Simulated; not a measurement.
All-electron atom: Fr XXX in [Kr] 4d10 4f12.

All-electron calculation, Dirac Kohn-Sham, LDA (Slater exchange, Perdew-Wang correlation), spin-unpolarised, spherical densities, point nucleus; open shells are shared between the two j in proportion to 2j + 1; speed of light set to 1370.36 atomic units (10 times the physical value, a model run). Program: a radial shooting solver on a logarithmic mesh with Libxc functionals.

Energy parts (eV):
| part | energy |
|---|---|
| total | -601464.81 |
| kinetic | 602123.32 |
| electron-nucleus | -1378978.98 |
| Hartree | 185074.72 |
| exchange-correlation | -9683.87 |

Orbitals (lengths in bohr, moments of r in powers of bohr; <r^-3> diverges for s and p1/2):
orbital,occ.,eigenvalue (eV),<r^2>,<r^-3>,<r>
1s1/2,2,-90297.55,0.0004033,-,0.01737
2s1/2,2,-16161.15,0.006216,-,0.07284
2p1/2,2,-15636.62,0.004567,-,0.06144
2p3/2,4,-15614.73,0.004579,23670,0.06152
3s1/2,2,-4592.263,0.03772,-,0.1820
3p1/2,2,-4338.887,0.03448,-,0.1728
3p3/2,4,-4333.990,0.03454,5309,0.1729
3d3/2,4,-3860.652,0.02626,959.6,0.1502
3d5/2,6,-3859.305,0.02627,957.5,0.1502
4s1/2,2,-1685.254,0.1673,-,0.3860
4p1/2,2,-1570.274,0.1678,-,0.3852
4p3/2,4,-1568.988,0.1680,1396,0.3855
4d3/2,4,-1355.940,0.1661,232.6,0.3809
4d5/2,6,-1355.616,0.1662,232.1,0.3810
4f5/2,5.14286,-1064.976,0.1533,59.18,0.3642
4f7/2,6.85714,-1064.883,0.1533,59.14,0.3643

The highest occupied level is 4f7/2 at -1064.9 eV. The density falls to 0.001 e/bohr^3 at r = 1.18 bohr.

Timing: the run behind this took 0.18 s of wall time on one thread of Arm Neoverse N1. The host was shared with other jobs.
